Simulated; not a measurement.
Final energies of CuH in kcal/mol relative to the state "singlet", each level at its own relaxed geometry (unnamed code in def2-TZVP; open shells unrestricted; singlets unrestricted at PBE, unrestricted at r2SCAN, unrestricted at B3LYP (VWN5), unrestricted at PBE0). Multiplicity 5 is not shown (unconverged, doubtful, dissociated or too high). An optimiser finds the nearest stationary point, so a lower structure may exist.

The multiplicity alone is fixed; the levels may sit in different spatial states of the open shells. CCSD(T) was run as well and is left out as doubtful (T1 = 0.069).

The structure taken as zero, at PBE0/def2-TZVP:

```xyz
2

Cu     0.3898     0.1251    -0.6195
H     -0.3898    -0.1251     0.6195
```
Charge 0, spin multiplicity 1.

```
state             ends at PBE0 as   PBE  r2SCAN  B3LYP (VWN5)  PBE0
-------  ------------------------  ----  ------  ------------  ----
triplet  bonds of the start (C∞v)  57.1    51.1          56.2  53.9
singlet  bonds of the start (C∞v)   0.0     0.0           0.0   0.0
```
